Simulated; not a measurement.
Consider the ligand exchange at a B–C bond: `CB(Cl)Cl` + HCl → `ClB(Cl)Cl` + CH₄.

Calculated with an electronic-structure code (gas phase, PBE0-D4/def2-TZVP geometries, no zero-point term in ΔE). CBS: MP2 limit from def2 TZ/QZ plus the TZ coupled-cluster correction, frozen cores. This one scheme is used for every species. Functionals use def2-TZVPP. B3LYP here is the variant with VWN-RPA as its local correlation; programs differ in this.

| level | ΔE (kJ/mol) | difference from CCSD(T)/CBS |
| --- | --- | --- |
| PBE-D4 | -71.3 | -5.6 |
| B97M-V | -71.6 | -5.9 |
| B3LYP-D4 | -70.0 | -4.3 |
| BHLYP-D4 | -67.8 | -2.1 |
| CAM-B3LYP-D4 | -66.7 | -1.0 |
| ωB97X-V | -66.6 | -0.9 |
| PBE-QIDH | -68.6 | -2.9 |
| revPBE | -72.4 | -6.7 |
| r2SCAN | -72.0 | -6.3 |
| CCSD(T)/def2-SVP | -79.0 | -13.3 |
| SCS-MP2/def2-TZVPP | -70.2 | -4.5 |
| CCSD(T)/def2-TZVPP | -66.0 | -0.3 |
| HF/def2-QZVPP | -63.4 | 2.3 |
| MP2/def2-QZVPP | -71.3 | -5.6 |
| SCS-MP2/def2-QZVPP | -69.7 | -4.0 |
| CCSD/CBS(def2) | -63.5 | 2.2 |
| CCSD(T)/CBS | -65.7 | 0 |

Largest T1 diagnostic among the species: 0.011.

From BLYP to BHLYP (50 % exact exchange), in def2-TZVPP and without D4, ΔE moves by +5.5 kJ/mol. Leaving LDA and LC-ωPBE aside and taking each functional with its dispersion term where it has one, the values, not all of them listed here, spread over 6.0 kJ/mol, from BLYP-D4 to ωB97X-V. LDA lies +4.1 kJ/mol from PBE without D4.

CCSD(T)/CBS has its own doubt, a few kJ/mol and more with outer-core shells, so smaller differences from it don't rank the levels.

Wall times of runs on species here (2 to 7 atoms): CCSD(T)/def2-SVP single point (4 runs), 0.1 to 1.1 s each on 2 to 4 threads; CAM-B3LYP-D4/def2-TZVPP single point (4 runs), 0.25 to 2.4 s each on 2 to 4 threads; B97M-V/def2-TZVPP single point (4 runs), 0.7 to 5.5 s each on 2 to 4 threads; MP2/def2-QZVPP single point, 11 s on 4 threads. The processor was Arm Neoverse V1 (where recorded). Some hosts were shared, and the program was a development build.
